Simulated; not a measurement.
## Nudged elastic band run: GaH3O2

Input file:

```yaml
crystal:
  periodic: [false, false, false]
  atoms:
    - { symbol: Ga, position_ang: [-0.01777, 0.473716, 0.14328] }
    - { symbol: O, position_ang: [0.209909, -1.181371, 0.795531] }
    - { symbol: O, position_ang: [-0.27022, 0.506705, -1.622365] }
    - { symbol: H, position_ang: [-0.255283, -0.369702, -2.03028] }
    - { symbol: H, position_ang: [-0.009862, 1.792987, 0.962886] }
    - { symbol: H, position_ang: [0.343324, -1.222234, 1.751048] }
magnetization:
  spin_polarized: true
basis:
  gaussian: { orbitals: def2-SVP }
hamiltonian:
  xc: b3lyp
neb:
  order_check: false
  images: 7
  f_tol: 0.05
  max_iterations: 60
  spring: 0.5
  final_atoms:
    - { symbol: Ga, position_ang: [-0.13738283, 1.11604495, -0.11919164] }
    - { symbol: O, position_ang: [0.48976244, -0.97580356, 0.33834007] }
    - { symbol: O, position_ang: [-0.54377642, 0.43901957, -1.60041885] }
    - { symbol: H, position_ang: [0.14328982, -1.00795008, -0.59840945] }
    - { symbol: H, position_ang: [0.12967446, 1.98573408, 1.11738981] }
    - { symbol: H, position_ang: [-0.08146948, -1.55694397, 0.86239006] }
  initial_path:
    images:
      - { positions_ang: [[-0.01777, 0.473716, 0.14328], [0.209909, -1.181371, 0.795531], [-0.27022, 0.506705, -1.622365], [-0.255283, -0.369702, -2.03028], [-0.009862, 1.792987, 0.962886], [0.343324, -1.222234, 1.751048]] }
      - { positions_ang: [[-0.03686235, 0.62236624, 0.08641059], [0.25473062, -1.13615671, 0.71292454], [-0.28997525, 0.43561224, -1.5967255], [-0.19460596, -0.45656891, -1.70241865], [-0.00564785, 1.8954167, 0.95670071], [0.27245879, -1.36056857, 1.54320831]] }
      - { positions_ang: [[-0.0559547, 0.77101648, 0.02954118], [0.29955224, -1.09094242, 0.63031808], [-0.3097305, 0.36451949, -1.571086], [-0.13392892, -0.54343582, -1.3745573], [-0.0014337, 1.9978464, 0.95051541], [0.20159358, -1.49890314, 1.33536862]] }
      - { positions_ang: [[-0.07504705, 0.91966672, -0.02732823], [0.34437386, -1.04572813, 0.54771162], [-0.32948575, 0.29342673, -1.5454465], [-0.07325188, -0.63030273, -1.04669595], [0.00278045, 2.10027611, 0.94433012], [0.13072837, -1.63723771, 1.12752894]] }
      - { positions_ang: [[-0.0941394, 1.06831696, -0.08419763], [0.38919548, -1.00051383, 0.46510516], [-0.349241, 0.22233398, -1.519807], [-0.01257483, -0.71716964, -0.7188346], [0.0069946, 2.20270581, 0.93814483], [0.05986316, -1.77557228, 0.91968925]] }
      - { positions_ang: [[-0.10495026, 1.08024896, -0.09294613], [0.41433722, -0.99433626, 0.43341389], [-0.39787486, 0.27650538, -1.53995996], [0.02639133, -0.78986475, -0.68872831], [0.03766456, 2.14846288, 0.98295607], [0.02453, -1.7209152, 0.90536445]] }
      - { positions_ang: [[-0.11576111, 1.09218096, -0.10169464], [0.43947896, -0.9881587, 0.40172261], [-0.44650871, 0.33067678, -1.56011293], [0.0653575, -0.86255986, -0.65862202], [0.06833453, 2.09421995, 1.02776732], [-0.01080316, -1.66625813, 0.89103965]] }
      - { positions_ang: [[-0.12657197, 1.10411296, -0.11044314], [0.4646207, -0.98198113, 0.37003134], [-0.49514256, 0.38484817, -1.58026589], [0.10432366, -0.93525497, -0.62851574], [0.0990045, 2.03997701, 1.07257857], [-0.04613632, -1.61160105, 0.87671486]] }
      - { positions_ang: [[-0.13738283, 1.11604495, -0.11919164], [0.48976244, -0.97580356, 0.33834007], [-0.54377642, 0.43901957, -1.60041885], [0.14328982, -1.00795008, -0.59840945], [0.12967446, 1.98573408, 1.11738981], [-0.08146948, -1.55694397, 0.86239006]] }
```

Command:

```bash
$ dft run input.yaml --threads 2 --pin off --max-ram 3072MiB --backend cpu --events-out ev --progress --plain --runs-dir out
```

Output, in part (warnings, iteration lines, the closing report on the highest movable image, with atoms numbered from 0):

```
NEB end point (image 0): max|allowed force component| = 2.078e-2 eV/Å (the criterion of neb.relax_end_points is 1.000e-2)
NEB end point (image 8): max|allowed force component| = 2.836e-2 eV/Å (the criterion of neb.relax_end_points is 1.000e-2)
NEB iter   1: max|band force component| = 1.228e1 eV/Å  barrier→ = 2.1492 eV  barrier← = 0.2708 eV  Δτ_max = 0.2000 Å  (248 SCF iters)
NEB iter   2: max|band force component| = 2.086e0 eV/Å  barrier→ = 2.0303 eV  barrier← = 0.1518 eV  Δτ_max = 0.2000 Å  (211 SCF iters)
NEB iter   3: max|band force component| = 2.760e0 eV/Å  barrier→ = 2.0425 eV  barrier← = 0.1641 eV  Δτ_max = 0.0993 Å  (210 SCF iters)
NEB iter   4: max|band force component| = 2.929e0 eV/Å  barrier→ = 2.0419 eV  barrier← = 0.1635 eV  Δτ_max = 0.0501 Å  (206 SCF iters)
NEB iter   5: max|band force component| = 2.076e0 eV/Å  barrier→ = 1.9761 eV  barrier← = 0.0976 eV  Δτ_max = 0.0999 Å  (190 SCF iters)
NEB iter   6: max|band force component| = 2.184e0 eV/Å  barrier→ = 1.9230 eV  barrier← = 0.0445 eV  Δτ_max = 0.0498 Å  (195 SCF iters)
NEB iter   7: max|band force component| = 8.088e-1 eV/Å  barrier→ = 1.9264 eV  barrier← = 0.0480 eV  Δτ_max = 0.0991 Å  (194 SCF iters)
NEB iter   8: max|band force component| = 4.183e-1 eV/Å  barrier→ = 1.9292 eV  barrier← = 0.0508 eV  CI = image 7  Δτ_max = 0.0992 Å  (188 SCF iters)
NEB iter   9: max|band force component| = 4.772e-1 eV/Å  barrier→ = 1.9514 eV  barrier← = 0.0729 eV  CI = image 7  Δτ_max = 0.0509 Å  (203 SCF iters)
NEB iter  10: max|band force component| = 3.447e-1 eV/Å  barrier→ = 1.9517 eV  barrier← = 0.0733 eV  CI = image 7  Δτ_max = 0.0499 Å  (189 SCF iters)
NEB iter  11: max|band force component| = 1.437e-1 eV/Å  barrier→ = 1.9471 eV  barrier← = 0.0686 eV  CI = image 7  Δτ_max = 0.0499 Å  (190 SCF iters)
NEB iter  12: max|band force component| = 2.138e-1 eV/Å  barrier→ = 1.9440 eV  barrier← = 0.0656 eV  CI = image 7  Δτ_max = 0.0249 Å  (190 SCF iters)
NEB iter  13: max|band force component| = 2.153e-1 eV/Å  barrier→ = 1.9418 eV  barrier← = 0.0634 eV  CI = image 7  Δτ_max = 0.0250 Å  (183 SCF iters)
NEB iter  14: max|band force component| = 2.255e-1 eV/Å  barrier→ = 1.9409 eV  barrier← = 0.0624 eV  CI = image 7  Δτ_max = 0.0498 Å  (187 SCF iters)
NEB iter  15: max|band force component| = 2.422e-1 eV/Å  barrier→ = 1.9406 eV  barrier← = 0.0621 eV  CI = image 7  Δτ_max = 0.0993 Å  (184 SCF iters)
NEB iter  16: max|band force component| = 1.694e-1 eV/Å  barrier→ = 1.9405 eV  barrier← = 0.0621 eV  CI = image 7  Δτ_max = 0.1887 Å  (189 SCF iters)
NEB iter  17: max|band force component| = 4.047e-1 eV/Å  barrier→ = 1.9405 eV  barrier← = 0.0621 eV  CI = image 7  Δτ_max = 0.0990 Å  (189 SCF iters)
NEB iter  18: max|band force component| = 4.471e-1 eV/Å  barrier→ = 1.9405 eV  barrier← = 0.0621 eV  CI = image 7  Δτ_max = 0.0493 Å  (184 SCF iters)
NEB iter  19: max|band force component| = 3.058e-1 eV/Å  barrier→ = 1.9405 eV  barrier← = 0.0621 eV  CI = image 7  Δτ_max = 0.0922 Å  (178 SCF iters)
NEB iter  20: max|band force component| = 3.155e-1 eV/Å  barrier→ = 1.9405 eV  barrier← = 0.0621 eV  CI = image 7  Δτ_max = 0.0465 Å  (187 SCF iters)
NEB iter  21: max|band force component| = 1.139e-1 eV/Å  barrier→ = 1.9405 eV  barrier← = 0.0621 eV  CI = image 7  Δτ_max = 0.0424 Å  (177 SCF iters)
NEB iter  22: max|band force component| = 3.367e-2 eV/Å  barrier→ = 1.9405 eV  barrier← = 0.0621 eV  CI = image 7  Δτ_max = 0.0000 Å  (367 SCF iters)
Total energy: -56511.71812395 eV, -2076.7673360369 hartree
Atom 0 at    -0.094543     1.017405    -0.042228 Å, force    -0.000181    -0.000120     0.000058 eV/Å
Atom 1 at     0.474813    -0.938364     0.327046 Å, force     0.000212    -0.000024    -0.000057 eV/Å
Atom 2 at    -0.456187     0.242027    -1.524160 Å, force     0.000192     0.000065    -0.000123 eV/Å
Atom 3 at     0.046390    -0.822412    -0.701977 Å, force    -0.000276     0.000006     0.000178 eV/Å
Atom 4 at     0.086915     2.048440     1.080461 Å, force     0.000045     0.000017    -0.000017 eV/Å
Atom 5 at    -0.057289    -1.546995     0.860959 Å, force     0.000008     0.000056    -0.000039 eV/Å
Dipole moment:    -0.043357     0.067273     0.763376 e Å
```

The run converged. The profile has 2 maxima (images 2, 7) with wells between them (image 3): this band takes more than one step, which may be the mechanism or a detour left from its start path. Another band between the same ends (7 images) ends at a top of the same energy, where a vibrational analysis finds 1 clearly imaginary mode. The orbitals were unrestricted but ended closed-shell.

Final band (atoms are numbered from 1 in the order of the input):

```tsv
image	path coordinate (Å)	energy (eV)	O3–H4 (Å)	O2–H4 (Å)
0	0.00	0.00	0.97	2.98
1	0.49	0.09	0.97	2.92
2	0.97	0.16	0.97	3.12
3	1.46	0.07	0.96	3.32
4	1.96	0.12	0.97	2.85
5	2.45	0.43	0.98	2.28
6	2.94	1.04	1.03	1.66
7	3.43	1.94	1.44	1.12
8	3.79	1.88	1.89	1.00
```

Run time: 2.7 min on 2 threads of Intel(R) Xeon(R) 6975P-C (Granite Rapids), on a shared host, peak memory 0.22 GiB.
